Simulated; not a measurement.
`[BH2][Al]([CH3])[CH2]C` + `N[SiH2]F` → `BN[SiH2]F` + `C[CH2][AlH][CH3]`  (cleavage of the B–Al bond)

Isolated molecules relaxed with PBE0-D4/def2-TZVP; ΔE leaves out vibrations. CCSD(T)/CBS adds triple-zeta CCSD(T) − MP2 to the extrapolated MP2 energy (def2 sets, frozen cores). DFT in def2-TZVPP. B3LYP here is the variant with VWN-RPA as its local correlation; programs differ in this. Each species was taken in one conformer, which may not be the lowest.

```tsv
level	ΔE (kcal/mol)	difference from CCSD(T)/CBS
PBE-D4	-38.4	0.7
B3LYP-D4	-40.3	-1.2
ωB97X-V	-39.2	-0.1
ωB97M-V	-40.6	-1.5
r2SCAN	-39.6	-0.5
PBE0	-38.4	0.7
MP2/def2-TZVPP	-41.3	-2.2
CCSD/def2-TZVPP	-39.2	-0.1
HF/CBS(def2)	-40.0	-0.9
CCSD/CBS(def2)	-38.8	0.3
CCSD(T)/CBS	-39.1	0
```

Largest T1 diagnostic among the species: 0.012.

CCSD(T)/CBS has its own doubt, a few kJ/mol and more with outer-core shells, so smaller differences from it don't rank the levels.

Wall times of runs on species here: PBE0-D4/def2-TZVP vibrational analysis (3 runs), 43 s to 2 min each. They ran on 2 to 4 threads of Arm Neoverse V2 or Intel Xeon at 2.8 GHz (where recorded). Some shared hosts; development build.
